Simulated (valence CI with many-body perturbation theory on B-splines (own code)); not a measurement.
# E1 transitions of Ds XLVI

Level of theory: relativistic CI+MBPT: five valence electrons over a frozen Dirac-Fock core [Kr] 4d10 4f14, radial functions for each j: 11 s, 11 p, 10 d, 8 f, 5 g, 2 h, with the one-electron correlation potential Σ1 (screened to all orders), the two-electron term Σ2, the three-electron term Σ3, Breit, model QED; selected single and double excitations, second order for the rest, scaled by the run's own slope (own B-spline code, finite nucleus).

The last digits are not significant, and no measured levels were compared; by estimate large intervals hold to a few tenths of a per cent, small ones and those within an open d or f shell to about a per cent. The list stops below the first excitations out of the core. The start configuration was taken from a lighter ion of the sequence.

Lines 1 to 17 of 17 in falling wavelength, among levels below 2866200 cm⁻¹, chosen from the strongest by gf and those to the six lowest levels. Wavelengths and rates use the calculated energies. Electric multipoles are in the length gauge, E1 and E2 with the static RPA response of the core. Weak lines are less certain than strong ones. Lines between different terms over intervals too small for the method are left out, as are lines whose strength nearly cancels. The highest levels of a list are the least certain.

Levels are named by their leading jj configuration (3d3/2^4 stands for four electrons in 3d with j = 3/2), which in mixed levels can hold well under half, so a name can repeat and another be missing.

| λ vac (nm) | Upper | Lower | A (s⁻¹) | S (a.u.) with core polarisation | S without |
| --- | --- | --- | --- | --- | --- |
| 55.75 | (5s^2 5p1/2 5p3/2^2) J=3/2 | (5s^2 5p1/2^2 5d5/2) J=5/2 | 8.44e+04 | 2.89e-05 | 3.51e-05 |
| 46.79 | (5s^2 5p1/2 5p3/2^2) J=5/2 | (5s^2 5p1/2^2 5d5/2) J=5/2 | 3.62e+05 | 1.10e-04 | 1.30e-04 |
| 18.14 | (5s^2 5p1/2 5p3/2^2) J=3/2 | (5s^2 5p1/2^2 5d3/2) J=3/2 | 4.71e+04 | 5.55e-07 | 7.98e-07 |
| 17.08 | (5s^2 5p1/2 5p3/2^2) J=5/2 | (5s^2 5p1/2^2 5d3/2) J=3/2 | 4.91e+06 | 7.23e-05 | 8.79e-05 |
| 15.78 | (5s^2 5p1/2 5p3/2^2) J=1/2 | (5s^2 5p1/2^2 5d3/2) J=3/2 | 3.02e+06 | 1.17e-05 | 1.23e-05 |
| 11.92 | (5s 5p1/2^2 5p3/2^2) J=5/2 | (5s^2 5p1/2 5p3/2^2) J=5/2 | 1.75e+10 | 8.77e-02 | 1.02e-01 |
| 11.46 | (5s 5p1/2^2 5p3/2^2) J=5/2 | (5s^2 5p1/2 5p3/2^2) J=3/2 | 2.34e+10 | 1.04e-01 | 1.21e-01 |
| 11.19 | (5s 5p1/2^2 5p3/2^2) J=1/2 | (5s^2 5p1/2 5p3/2^2) J=1/2 | 5.30e+10 | 7.33e-02 | 8.51e-02 |
| 11.10 | (5s 5p1/2^2 5p3/2^2) J=3/2 | (5s^2 5p1/2 5p3/2^2) J=1/2 | 5.84e+07 | 1.58e-04 | 1.74e-04 |
| 10.54 | (5s 5p1/2^2 5p3/2^2) J=3/2 | (5s^2 5p1/2 5p3/2^2) J=5/2 | 6.20e+10 | 1.43e-01 | 1.66e-01 |
| 10.24 | (5s 5p1/2^2 5p3/2^2) J=1/2 | (5s^2 5p1/2 5p3/2^2) J=3/2 | 2.72e+08 | 2.89e-04 | 3.20e-04 |
| 10.17 | (5s 5p1/2^2 5p3/2^2) J=3/2 | (5s^2 5p1/2 5p3/2^2) J=3/2 | 1.86e+10 | 3.87e-02 | 4.48e-02 |
| 7.603 | (5s^2 5p1/2^2 5d3/2) J=3/2 | (5s^2 5p1/2^2 5p3/2) J=3/2 | 5.40e+10 | 4.69e-02 | 5.25e-02 |
| 5.927 | (5s^2 5p1/2^2 5d5/2) J=5/2 | (5s^2 5p1/2^2 5p3/2) J=3/2 | 7.43e+11 | 4.58e-01 | 5.12e-01 |
| 3.650 | (5s 5p1/2^2 5p3/2^2) J=5/2 | (5s^2 5p1/2^2 5p3/2) J=3/2 | 6.68e+11 | 9.62e-02 | 1.09e-01 |
| 3.518 | (5s 5p1/2^2 5p3/2^2) J=1/2 | (5s^2 5p1/2^2 5p3/2) J=3/2 | 1.64e+12 | 7.04e-02 | 8.03e-02 |
| 3.509 | (5s 5p1/2^2 5p3/2^2) J=3/2 | (5s^2 5p1/2^2 5p3/2) J=3/2 | 3.38e+12 | 2.88e-01 | 3.28e-01 |

Cost: the run behind this took 2.3 min of wall time on one thread of Arm Neoverse V1. The host was shared with other jobs, which can slow a run.
